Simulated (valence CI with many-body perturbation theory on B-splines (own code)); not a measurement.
A CI+MBPT run for Og XXXVIII

Computed by configuration interaction combined with many-body perturbation theory (CI+MBPT): three valence electrons over a frozen Dirac-Fock core [Xe] 4f14 5d10, radial functions for each j: 8 s, 8 p, 9 d, 9 f, 6 g, 3 h, 2 i, with the one-electron correlation potential Σ1 (screened to all orders), the two-electron term Σ2, the three-electron term Σ3, Breit, model QED; selected single and double excitations, second order for the rest (own B-spline code, finite nucleus).

Command, and the settings that its task file holds:

```sh
python run_cv.py task.json out
```

```
atom Og  Z=118  mass_number=295  rms_radius_fm=6.1352
core [Xe] 4f14 5d10
valence 5f1 6s2
avg = 1
basis = L
breit = 1
cap = 40000
capref = 1200
cscale = 1
de = 0.0
dress = 0
eps = 2e-08
h = 0.27
hh = 1
l2 = 3
lcore = 6
maxit = 60
n2 = 5
natural = 1
nlev = 60
nno = [5, 5, 6, 7, 5, 3, 2]
nroot = 26
nsp = [3, 3, 3, 2, 1, 0, 0]
pt2 = 1
qed = 1
rpa = 1
s1 = 1
s2 = 1
s3 = 1
screen = 1
tol = 2e-05
```

It took 2.8 min on 1 thread of Intel(R) Xeon(R) Platinum 8488C (Sapphire Rapids), on a shared host.

Log. The first blocks belong to the next ion, which gives the ionisation energy. Fields: 2J, parity (1 odd), roots, reference size, generating configurations, candidates as configurations/state functions, variational space P, stored matrix elements, Davidson steps; e2 is the range of second-order energies in hartree. The first line gives the box (bohr), its intervals, the orbitals and the steps of their self-consistent field. Window is the range of levels sought, series limit the energy at which the first omitted orbital would enter, core excitation an estimate of the first excitation out of the core, left out the lowest levels not solved, and shifts from estimates the range by which levels moved from their first estimate, all in cm⁻¹.

```
rmax 5.0 intervals 58 orbitals 82 references ['5f 6s2', '5f3', '5f2 6s', '5f2 6p', '5f 6s 6p'] scf 3 t 1.5
2J=8 par=0 roots 2 ref 27 generators 2 cand 1189/1189 P 720/720 nnz 0 it 0
2J=8 par=0 roots 2 ref 27 generators 3 cand 496/496 P 920/920 nnz 0 it 0
   second order: generators 9 cand 296/296 e2 -0.00000 -0.00000
2J=4 par=0 roots 2 ref 41 generators 3 cand 1149/1149 P 700/700 nnz 0 it 0
2J=4 par=0 roots 2 ref 41 generators 7 cand 490/490 P 903/903 nnz 0 it 0
   second order: generators 9 cand 287/287 e2 -0.00000 -0.00000
2J=0 par=0 roots 2 ref 15 generators 3 cand 333/333 P 302/302 nnz 0 it 0
2J=0 par=0 roots 2 ref 15 generators 5 cand 46/46 P 330/330 nnz 0 it 0
   second order: generators 8 cand 18/18 e2 -0.00000 -0.00000
reference levels 723, estimated 67, window 480632 1/cm; series limit 4535811, core excitation 1854244
2J=9 par=1 roots 7 ref 38 generators 4 cand 2730/9692 P 1766/7093 nnz 1.4e+07 it 4
2J=9 par=1 roots 7 ref 38 generators 10 cand 5815/19864 P 2312/9022 nnz 2.1e+07 it 4
   second order: generators 12 cand 5269/17935 e2 -0.00002 -0.00001
2J=3 par=1 roots 6 ref 37 generators 4 cand 2367/6225 P 1734/4920 nnz 6.5e+06 it 5
2J=3 par=1 roots 6 ref 37 generators 12 cand 5476/13523 P 2390/6673 nnz 1.1e+07 it 6
   second order: generators 14 cand 5942/14592 e2 -0.00001 -0.00001
2J=5 par=1 roots 8 ref 44 generators 6 cand 5270/13422 P 2253/7268 nnz 1.2e+07 it 5
2J=5 par=1 roots 8 ref 44 generators 15 cand 8106/23006 P 3244/10071 nnz 2e+07 it 8
   second order: generators 20 cand 9773/28825 e2 -0.00003 -0.00001
2J=11 par=1 roots 5 ref 28 generators 3 cand 2477/8181 P 1562/6087 nnz 1e+07 it 4
2J=11 par=1 roots 5 ref 28 generators 6 cand 5495/18075 P 2049/7724 nnz 1.6e+07 it 5
   second order: generators 11 cand 6531/22764 e2 -0.00002 -0.00001
2J=13 par=1 roots 3 ref 16 generators 2 cand 2029/6023 P 1373/4724 nnz 6.2e+06 it 4
2J=13 par=1 roots 3 ref 16 generators 3 cand 2053/4922 P 1793/6017 nnz 9.9e+06 it 4
   second order: generators 9 cand 5973/19806 e2 -0.00002 -0.00001
2J=7 par=1 roots 8 ref 44 generators 5 cand 5339/14639 P 2237/7912 nnz 1.4e+07 it 4
2J=7 par=1 roots 8 ref 44 generators 13 cand 8180/25365 P 3158/10672 nnz 2.3e+07 it 5
   second order: generators 17 cand 8705/28309 e2 -0.00003 -0.00001
2J=15 par=1 roots 3 ref 9 generators 3 cand 1426/3728 P 1288/3931 nnz 4.4e+06 it 5
...
2J=1 par=0 roots 3 ref 34 generators 9 cand 4683/7532 P 2817/4610 nnz 4e+06 it 5
   second order: generators 20 cand 7200/11544 e2 -0.00001 -0.00001
2J=11 par=0 roots 3 ref 61 generators 2 cand 3083/9698 P 1791/5539 nnz 6.9e+06 it 5
2J=11 par=0 roots 3 ref 61 generators 5 cand 7202/22873 P 2557/8275 nnz 1.5e+07 it 5
   second order: generators 15 cand 10019/31721 e2 -0.00002 -0.00001
2J=13 par=0 roots 2 ref 47 generators 2 cand 2305/7140 P 1574/4072 nnz 4.1e+06 it 4
2J=13 par=0 roots 2 ref 47 generators 5 cand 5309/16746 P 2206/6147 nnz 8.8e+06 it 5
   second order: generators 10 cand 6597/19843 e2 -0.00002 -0.00001
left out: unestimated 715171, estimated none, shifts from estimates -15 to 11
operators 8.3
```

The Davidson iterations converged.

The last digits are not significant, and no measured levels were compared; by estimate large intervals hold to a few tenths of a per cent, small ones and those within an open d or f shell to about a per cent. The start configuration was taken from a lighter ion of the sequence.

- Valence energy: -135.2578 hartree
- Ionisation energy: 1183.4 eV
- Reference configurations for the orbitals: 5f 6s2, 5f3, 5f2 6s, 5f2 6p, 5f 6s 6p
- Radial orbitals: 82
- Box radius: 4.959 bohr
- Largest variational space: 10672
- Lowest levels: (5f5/2^3) J=9/2 0.0, (5f5/2^3) J=3/2 30239, (5f5/2^3) J=5/2 51006, (5f5/2^2 5f7/2) J=11/2 [a] 95885, (5f5/2^2 5f7/2) J=9/2 [a] 112190, (5f5/2^2 5f7/2) J=5/2 [a] 123040, (5f5/2^2 5f7/2) J=3/2 [a] 123760, (5f5/2^2 5f7/2) J=13/2 124730, (5f5/2^2 5f7/2) J=7/2 [a] 125730, (5f5/2^2 5f7/2) J=7/2 [b] 139190, (5f5/2^2 5f7/2) J=15/2 139950, (5f5/2^2 5f7/2) J=5/2 [b] 147310, (5f5/2^2 5f7/2) J=1/2 148090, (5f5/2^2 5f7/2) J=3/2 [b] 148200 cm⁻¹

Levels are named by their leading jj configuration (3d3/2^4 stands for four electrons in 3d with j = 3/2), which in mixed levels can hold well under half, so a name can repeat and another be missing. Letters in brackets count levels of one name in rising energy.
